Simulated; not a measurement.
All-electron atom: Cf3+ in [Rn] 5f9.

All-electron calculation, scalar-relativistic Kohn-Sham, PBE, spin-polarised, spherical densities, finite nucleus; open shells are filled with parallel spins first (spin-orbit coupling, left out, can overturn this in heavy ions); Fermi nuclear charge, rms radius 5.84 fm (estimated from 0.836 A^(1/3) + 0.57 fm). Program: a radial shooting solver on a logarithmic mesh with Libxc functionals.

Energy parts (eV):
part                       energy
total                  -895566.41
kinetic                1082546.34
electron-nucleus      -2291329.48
Hartree                 327613.69
exchange-correlation    -14396.97

Orbitals (lengths in bohr, moments of r in powers of bohr; <r^-3> diverges for s and p1/2; r(max) is where P^2 peaks; r(90%) holds 90 % of the orbital's charge):
| orbital | occ. | eigenvalue (eV) | r(90%) | <r^4> | r(max) | <r^-3> |
|---|---|---|---|---|---|---|
| 1s down | 1 | -135515.7 | 0.0231 | 1.389e-07 | 0.007212 | - |
| 1s up | 1 | -135515.7 | 0.0231 | 1.389e-07 | 0.007212 | - |
| 2s up | 1 | -25997.32 | 0.0815 | 0.00001841 | 0.04370 | - |
| 2s down | 1 | -25997.30 | 0.0815 | 0.00001841 | 0.04370 | - |
| 2p up | 3 | -21097.60 | 0.0809 | 0.00001794 | 0.03806 | 62450 |
| 2p down | 3 | -21097.57 | 0.0809 | 0.00001794 | 0.03806 | 62450 |
| 3s up | 1 | -6717.332 | 0.198 | 0.0006471 | 0.1242 | - |
| 3s down | 1 | -6716.660 | 0.198 | 0.0006470 | 0.1242 | - |
| 3p up | 3 | -5376.719 | 0.210 | 0.0008122 | 0.1286 | 15530 |
| 3p down | 3 | -5376.007 | 0.210 | 0.0008121 | 0.1286 | 15530 |
| 3d up | 5 | -4322.674 | 0.198 | 0.0006331 | 0.1055 | 1622 |
| 3d down | 5 | -4322.114 | 0.198 | 0.0006329 | 0.1055 | 1623 |
| 4s up | 1 | -1794.559 | 0.413 | 0.01265 | 0.2757 | - |
| 4s down | 1 | -1794.135 | 0.413 | 0.01265 | 0.2758 | - |
| 4p up | 3 | -1357.604 | 0.453 | 0.01817 | 0.2978 | 4224 |
| 4p down | 3 | -1357.255 | 0.453 | 0.01816 | 0.2978 | 4222 |
| 4d up | 5 | -956.3218 | 0.479 | 0.02241 | 0.3003 | 407.2 |
| 4d down | 5 | -955.9308 | 0.479 | 0.02238 | 0.3003 | 407.1 |
| 4f up | 7 | -545.4710 | 0.485 | 0.02338 | 0.2576 | 93.38 |
| 4f down | 7 | -544.8353 | 0.485 | 0.02331 | 0.2577 | 93.37 |
| 5s up | 1 | -432.2078 | 0.831 | 0.2109 | 0.5639 | - |
| 5s down | 1 | -430.1599 | 0.829 | 0.2094 | 0.5632 | - |
| 5p up | 3 | -293.3128 | 0.947 | 0.3546 | 0.6300 | 1068 |
| 5p down | 3 | -290.6783 | 0.945 | 0.3519 | 0.6289 | 1075 |
| 5d up | 5 | -157.5823 | 1.12 | 0.6870 | 0.7040 | 86.11 |
| 5d down | 5 | -154.4898 | 1.12 | 0.6847 | 0.7023 | 86.77 |
| 6s up | 1 | -85.7241 | 1.82 | 4.824 | 1.180 | - |
| 6s down | 1 | -82.9894 | 1.84 | 4.999 | 1.184 | - |
| 6p up | 3 | -52.2666 | 2.28 | 11.77 | 1.420 | 174.4 |
| 6p down | 3 | -50.3144 | 2.32 | 12.51 | 1.432 | 166.8 |
| 5f up | 7 | -34.1407 | 1.76 | 4.451 | 0.8647 | 10.39 |
| 5f down | 2 | -31.1345 | 1.82 | 5.093 | 0.8638 | 10.19 |

The highest occupied level is 5f down at -31.134 eV. The density falls to 0.001 e/bohr^3 at r = 3.37 bohr.

Run time: the run behind this took 0.45 s (wall time) on one thread (processor not recorded).
